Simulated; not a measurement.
Gas-phase electronic energies from the program, PBE0-D4/def2-TZVP geometries. CBS: MP2 limit from def2 TZ/QZ plus the TZ coupled-cluster correction, frozen cores. This one scheme is used for every species. One conformer a species, not always the lowest.

Reaction (ligand exchange at the Si–C bond): `N[SiH2]CF` + `BNC` → `BN(C)[SiH2]N` + fluoromethane

`N[SiH2]CF`:

Z-matrix (Å, degrees):
```
Si
C 1 1.890
N 1 1.717 2 107.5
H 1 1.488 2 109.5 3 117.5
H 1 1.493 2 107.4 3 -125.3
F 2 1.398 1 109.1 3 59.0
H 2 1.095 1 111.5 3 -59.9
H 2 1.095 1 112.2 3 178.6
H 3 1.007 1 120.0 2 165.1
H 3 1.008 1 118.6 2 -53.5
```

`BNC`:

```xyz
9

B     0.196    0.429    1.327
N    -0.358    0.379    0.061
C     0.023   -0.500   -1.020
H     1.090   -0.321    1.598
H    -0.235    1.221    2.115
H    -1.110    1.009   -0.171
H     0.837   -1.142   -0.683
H    -0.810   -1.136   -1.333
H     0.368    0.062   -1.893
```

`BN(C)[SiH2]N`:

Cartesian coordinates in Å:
```
B 0.298 -0.583 -1.531
N 0.191 -0.527 -0.144
C 0.532 -1.668 0.696
Si -0.353 0.887 0.755
N -0.769 2.257 -0.166
H 0.680 -1.596 -2.051
H 0.008 0.376 -2.188
H -0.330 -1.996 1.287
H 0.860 -2.502 0.075
H 1.338 -1.419 1.394
H 0.754 1.255 1.676
H -1.545 0.461 1.534
H -1.613 2.258 -0.716
H -0.049 2.797 -0.620
```

`CF`:

```xyz
5

C     0.007    0.061   -0.001
F    -0.154   -1.306    0.013
H     0.635    0.355    0.843
H    -0.973    0.536    0.082
H     0.484    0.355   -0.938
```

```
             level  ΔE (eV)
   CCSD/def2-TZVPP    -0.71
CCSD(T)/def2-TZVPP    -0.72
      HF/CBS(def2)    -0.70
    CCSD/CBS(def2)    -0.69
```

Task: What does CCSD(T)/CBS give? (Estimate.)

Result: the program gave: -0.70 eV. The listed levels differ from it by -0.01, -0.02, 0.00, 0.01 eV.

Largest T1 diagnostic among the species: 0.012.

The D4 term adds −0.08 eV with B3LYP and −0.05 eV with PBE0; it sums over pairs of atoms, weighted by their polarisabilities, and B3LYP, whose exchange is more repulsive, gets the larger term. From PBE to PBE0 (25 % exact exchange), in def2-TZVPP and without D4, ΔE moves by −0.05 eV.

B3LYP here is the variant with VWN-RPA as its local correlation; programs differ in this.

CCSD(T)/CBS has its own doubt, a few kJ/mol and more with outer-core shells, so smaller differences from it don't rank the levels.

Wall-clock times of runs on species here (5 to 14 atoms): PBE0-D4/def2-TZVPP single point (4 runs), 0.55 to 3 s each; PBE0-D4/def2-TZVP relaxation (4 runs), 4.2 to 42 s each; PBE0-D4/def2-TZVP vibrational analysis (3 runs), 7.5 s to 2.2 min each; CCSD(T)/def2-TZVPP single point (4 runs), 1.5 s to 3.9 min each. They ran on 2 to 4 threads of Arm Neoverse V2 (where recorded). Some hosts were shared, so the times are rough. The program was a development build.
